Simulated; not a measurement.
Results of a calculation; reference values are marked as such.
All-electron atom: Tc13+ in [Ar] 3d10 4s1.5 4p0.5 (fractional occupations, a model configuration). Code: a radial shooting solver on a logarithmic mesh with Libxc functionals. Model: Dirac Kohn-Sham, PBE, spin-unpolarised, spherical densities, point nucleus; open shells are shared between the two j in proportion to 2j + 1.

X-ray form factor f0, the Fourier transform of the density (f0(0) = 30):

| sin(theta)/lambda (1/angstrom) | f0 (electrons) |
|---|---|
| 0.05 | 29.898 |
| 0.1 | 29.596 |
| 0.15 | 29.108 |
| 0.2 | 28.455 |
| 0.25 | 27.663 |
| 0.3 | 26.761 |
| 0.4 | 24.743 |
| 0.5 | 22.603 |
| 0.6 | 20.483 |
| 0.8 | 16.587 |
| 1 | 13.317 |
| 1.25 | 10.201 |
| 1.5 | 8.104 |
| 2 | 5.971 |

Timing: the run behind this took 0.12 s of wall time on one thread (processor not recorded).
